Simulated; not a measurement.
The numbers below are computed, except where a source is named.
Fm37+, 63 electrons, occupied as [Kr] 4d10 4f14 5s2 5p1 (the NIST ground configuration). Code: a radial shooting solver on a logarithmic mesh with Libxc functionals. Model: Dirac Kohn-Sham, LB94 model potential, spin-unpolarised, spherical densities, finite nucleus; open shells fill j = l - 1/2 first; Fermi nuclear charge, rms radius 5.89 fm (estimated from 0.836 A^(1/3) + 0.57 fm).

Normalised radial functions P(r) = r R(r) (large component), r in bohr:

| r | 4p3/2 | 4f7/2 | 5p1/2 |
|---|---|---|---|
| 0.001417 | 0.0161 | 0.0000 | 0.0681 |
| 0.001831 | 0.0255 | 0.0000 | 0.0854 |
| 0.002384 | 0.0404 | 0.0000 | 0.1084 |
| 0.003079 | 0.0628 | 0.0000 | 0.1373 |
| 0.004009 | 0.0978 | 0.0000 | 0.1758 |
| 0.005179 | 0.1482 | 0.0000 | 0.2233 |
| 0.006744 | 0.2231 | 0.0001 | 0.2841 |
| 0.008711 | 0.3234 | 0.0003 | 0.3537 |
| 0.01134 | 0.4583 | 0.0009 | 0.4318 |
| 0.01465 | 0.6139 | 0.0023 | 0.5014 |
| 0.01908 | 0.7772 | 0.0058 | 0.5431 |
| 0.02465 | 0.8906 | 0.0140 | 0.5186 |
| 0.03209 | 0.8799 | 0.0335 | 0.3822 |
| 0.04146 | 0.6529 | 0.0747 | 0.1140 |
| 0.05398 | 0.1396 | 0.1615 | -0.2743 |
| 0.06973 | -0.5496 | 0.3189 | -0.6294 |
| 0.0908 | -1.1543 | 0.5911 | -0.7349 |
| 0.1173 | -1.2004 | 0.9737 | -0.3812 |
| 0.1515 | -0.4414 | 1.4235 | 0.3533 |
| 0.1973 | 0.8976 | 1.8135 | 0.9915 |
| 0.2548 | 1.9271 | 1.9383 | 0.8458 |
| 0.3318 | 2.0278 | 1.6956 | -0.2087 |
| 0.4286 | 1.3368 | 1.1745 | -1.3511 |
| 0.5582 | 0.5377 | 0.5887 | -1.6668 |
| 0.721 | 0.1290 | 0.2028 | -1.0795 |
| 0.9388 | 0.0147 | 0.0393 | -0.3681 |
| 1.213 | 0.0008 | 0.0040 | -0.0639 |
| 1.579 | 0.0000 | 0.0001 | -0.0042 |

4p3/2: eigenvalue -2515.0 eV, 2 radial nodes at r = 0.0571, 0.166 bohr, <r> = 0.310 bohr, 90 % of the charge inside 0.446 bohr. 4f7/2: eigenvalue -1740.5 eV, 0 radial nodes, <r> = 0.296 bohr, 90 % of the charge inside 0.450 bohr. 5p1/2: eigenvalue -1447.2 eV, 3 radial nodes at r = 0.0450, 0.135, 0.318 bohr, <r> = 0.529 bohr, 90 % of the charge inside 0.742 bohr.

Run time: the calculation behind this took 0.13 s (wall time) on one thread (processor not recorded).
